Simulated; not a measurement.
Nudged elastic band run: C9N

The input (input.yaml):

```yaml
crystal:
  lattice:
    - [7.398, 0.0, 0.0]
    - [-3.699, 6.406856, 0.0]
    - [0.0, 0.0, 13.0]
  atoms:
    - { symbol: C, position: [-0.00053767, -0.00829361, 0.06757036] }
    - { symbol: C, position: [0.22367671, 0.10406353, 0.06783686] }
    - { symbol: C, position: [-0.00053125, 0.32502586, 0.06786355] }
    - { symbol: C, position: [0.22370853, 0.43740726, 0.06790796] }
    - { symbol: C, position: [-0.00054019, 0.65837062, 0.06783321] }
    - { symbol: C, position: [0.22370378, 0.77073585, 0.06790217] }
    - { symbol: C, position: [0.33277729, -0.0083158, 0.06790381] }
    - { symbol: C, position: [0.55701479, 0.10405264, 0.06786363] }
    - { symbol: C, position: [0.33277729, 0.32502147, 0.0678993] }
    - { symbol: C, position: [0.55701975, 0.43740781, 0.06783533] }
    - { symbol: C, position: [0.33280509, 0.65836579, 0.06784812] }
    - { symbol: C, position: [0.55702104, 0.7707293, 0.06758115] }
    - { symbol: C, position: [0.66614309, -0.00828333, 0.06755493] }
    - { symbol: C, position: [0.8903462, 0.10407436, 0.0675467] }
    - { symbol: C, position: [0.66613413, 0.32503825, 0.06790316] }
    - { symbol: C, position: [0.89034495, 0.43740152, 0.06790415] }
    - { symbol: C, position: [0.66614436, 0.65836454, 0.06751636] }
    - { symbol: C, position: [0.8903335, 0.77071668, 0.06750372] }
    - { symbol: "N", position: [0.69379702, 0.83647618, 0.31949843] }
    - { symbol: "N", position: [0.86585819, 0.91994479, 0.319189] }
basis:
  ecutwfc: 420.0
kpoints:
  mp_grid: { grid: [2, 2, 1] }
hamiltonian:
  xc: pbe
  dispersion: d3bj
scf:
  occupations: { method: gaussian, width: 0.02 }
  lower_state_search: "off"
neb:
  images: 3
  f_tol: 0.03
  initial_path: idpp
  max_iterations: 70
  optimiser: lbfgs
  final_atoms:
    - { symbol: C, position: [-0.00052358, -0.00828333, 0.06755493] }
    - { symbol: C, position: [0.22367953, 0.10407436, 0.0675467] }
    - { symbol: C, position: [-0.00053254, 0.32503825, 0.06790316] }
    - { symbol: C, position: [0.22367828, 0.43740152, 0.06790415] }
    - { symbol: C, position: [-0.00052231, 0.65836454, 0.06751636] }
    - { symbol: C, position: [0.22366683, 0.77071668, 0.06750372] }
    - { symbol: C, position: [0.33279566, -0.00829361, 0.06757036] }
    - { symbol: C, position: [0.55701004, 0.10406353, 0.06783686] }
    - { symbol: C, position: [0.33280208, 0.32502586, 0.06786355] }
    - { symbol: C, position: [0.55704186, 0.43740726, 0.06790796] }
    - { symbol: C, position: [0.33279314, 0.65837062, 0.06783321] }
    - { symbol: C, position: [0.55703711, 0.77073585, 0.06790217] }
    - { symbol: C, position: [0.66611062, -0.0083158, 0.06790381] }
    - { symbol: C, position: [0.89034812, 0.10405264, 0.06786363] }
    - { symbol: C, position: [0.66611062, 0.32502147, 0.0678993] }
    - { symbol: C, position: [0.89035308, 0.43740781, 0.06783533] }
    - { symbol: C, position: [0.66613842, 0.65836579, 0.06784812] }
    - { symbol: C, position: [0.89035437, 0.7707293, 0.06758115] }
    - { symbol: "N", position: [1.02713035, 0.83647618, 0.31949843] }
    - { symbol: "N", position: [1.19919152, 0.91994479, 0.319189] }
  order_check: true
```

Command:

```bash
$ dft run input.yaml --threads 1 --pin off --max-ram 3072MiB --backend cpu --events-out ev --progress --plain --runs-dir out
```

Output, in part (warnings, iteration lines):

```
NEB end point (image 0): max|allowed force component| = 6.658e-3 eV/Å (the criterion of neb.relax_end_points is 1.000e-2)
NEB end point (image 4): max|allowed force component| = 6.599e-3 eV/Å (the criterion of neb.relax_end_points is 1.000e-2)
NEB iter   1: max|band force component| = 6.610e-1 eV/Å  barrier→ = 0.0275 eV  barrier← = 0.0275 eV  Δτ_max = 0.0109 Å  (45 SCF iters)
NEB iter   2: max|band force component| = 2.097e0 eV/Å  barrier→ = 0.0359 eV  barrier← = 0.0359 eV  Δτ_max = 0.0071 Å  (21 SCF iters)
NEB iter   3: max|band force component| = 2.557e-1 eV/Å  barrier→ = 0.0172 eV  barrier← = 0.0172 eV  CI = image 2  Δτ_max = 0.0042 Å  (18 SCF iters)
NEB iter   4: max|band force component| = 7.477e-1 eV/Å  barrier→ = 0.0179 eV  barrier← = 0.0179 eV  CI = image 2  Δτ_max = 0.0123 Å  (18 SCF iters)
NEB iter   5: max|band force component| = 2.391e0 eV/Å  barrier→ = 0.0392 eV  barrier← = 0.0392 eV  CI = image 2  Δτ_max = 0.0092 Å  (19 SCF iters)
NEB iter   6: max|band force component| = 1.096e-1 eV/Å  barrier→ = 0.0149 eV  barrier← = 0.0149 eV  CI = image 2  Δτ_max = 0.0004 Å  (18 SCF iters)
NEB iter   7: max|band force component| = 1.066e-1 eV/Å  barrier→ = 0.0148 eV  barrier← = 0.0148 eV  CI = image 2  Δτ_max = 0.0069 Å  (10 SCF iters)
NEB iter   8: max|band force component| = 1.761e-1 eV/Å  barrier→ = 0.0136 eV  barrier← = 0.0136 eV  CI = image 2  Δτ_max = 0.0029 Å  (19 SCF iters)
NEB iter   9: max|band force component| = 5.134e-1 eV/Å  barrier→ = 0.0144 eV  barrier← = 0.0144 eV  CI = image 2  Δτ_max = 0.0018 Å  (18 SCF iters)
NEB iter  10: max|band force component| = 7.858e-2 eV/Å  barrier→ = 0.0132 eV  barrier← = 0.0132 eV  CI = image 2  Δτ_max = 0.0003 Å  (15 SCF iters)
NEB iter  11: max|band force component| = 5.787e-2 eV/Å  barrier→ = 0.0131 eV  barrier← = 0.0131 eV  CI = image 2  Δτ_max = 0.0022 Å  (12 SCF iters)
NEB iter  12: max|band force component| = 8.840e-2 eV/Å  barrier→ = 0.0127 eV  barrier← = 0.0127 eV  CI = image 2  Δτ_max = 0.0014 Å  (18 SCF iters)
NEB iter  13: max|band force component| = 2.549e-1 eV/Å  barrier→ = 0.0128 eV  barrier← = 0.0128 eV  CI = image 2  Δτ_max = 0.0008 Å  (16 SCF iters)
NEB iter  14: max|band force component| = 6.862e-2 eV/Å  barrier→ = 0.0125 eV  barrier← = 0.0125 eV  CI = image 2  Δτ_max = 0.0004 Å  (14 SCF iters)
NEB iter  15: max|band force component| = 4.803e-2 eV/Å  barrier→ = 0.0124 eV  barrier← = 0.0124 eV  CI = image 2  Δτ_max = 0.0020 Å  (12 SCF iters)
NEB iter  16: max|band force component| = 1.073e-1 eV/Å  barrier→ = 0.0122 eV  barrier← = 0.0122 eV  CI = image 2  Δτ_max = 0.0017 Å  (17 SCF iters)
NEB iter  17: max|band force component| = 3.103e-1 eV/Å  barrier→ = 0.0125 eV  barrier← = 0.0125 eV  CI = image 2  Δτ_max = 0.0011 Å  (17 SCF iters)
NEB iter  18: max|band force component| = 4.137e-2 eV/Å  barrier→ = 0.0120 eV  barrier← = 0.0120 eV  CI = image 2  Δτ_max = 0.0002 Å  (14 SCF iters)
NEB iter  19: max|band force component| = 3.909e-2 eV/Å  barrier→ = 0.0120 eV  barrier← = 0.0120 eV  CI = image 2  Δτ_max = 0.0023 Å  (10 SCF iters)
NEB iter  20: max|band force component| = 9.026e-2 eV/Å  barrier→ = 0.0118 eV  barrier← = 0.0118 eV  CI = image 2  Δτ_max = 0.0014 Å  (18 SCF iters)
NEB iter  21: max|band force component| = 2.595e-1 eV/Å  barrier→ = 0.0120 eV  barrier← = 0.0120 eV  CI = image 2  Δτ_max = 0.0009 Å  (16 SCF iters)
NEB iter  22: max|band force component| = 3.533e-2 eV/Å  barrier→ = 0.0117 eV  barrier← = 0.0117 eV  CI = image 2  Δτ_max = 0.0002 Å  (14 SCF iters)
NEB iter  23: max|band force component| = 2.971e-2 eV/Å  barrier→ = 0.0116 eV  barrier← = 0.0116 eV  CI = image 2  Δτ_max = 0.1152 Å  (9 SCF iters)
NEB iter  24: max|band force component| = 4.144e-1 eV/Å  barrier→ = 0.0109 eV  barrier← = 0.0109 eV  CI = image 2  Δτ_max = 0.1190 Å  (8 SCF iters)
NEB iter  25: max|band force component| = 2.755e-2 eV/Å  barrier→ = 0.0107 eV  barrier← = 0.0107 eV  CI = image 2  CI's point: of a kind that is not told: the force calls were inconclusive, a negative curvature could not be distinguished from the path's own, the only one lies far off the path, or fixed occupations may fill a level only in part  Δτ_max = 0.0000 Å  (391 SCF iters)
```

The run converged. The band force fell under the threshold earlier too, but the program's further tests of the path sent the band on. By the program's own check the climbing image is of a kind that is not told: the force calls were inconclusive, a negative curvature could not be distinguished from the path's own, the only one lies far off the path, or fixed occupations may fill a level only in part (lowest curvatures found: -0.03 and 0.03 eV/Å²). Limits of this set-up: slab without dipole correction.

Final band:

```
image  path coordinate (Å)  energy (eV)
    0                 0.00        0.000
    1                 0.80        0.005
    2                 1.60        0.011
    3                 2.47        0.005
    4                 3.34        0.000
```

Run time: 15 min on 1 thread of Arm Neoverse V1, with other jobs on the host, peak memory 0.97 GiB.
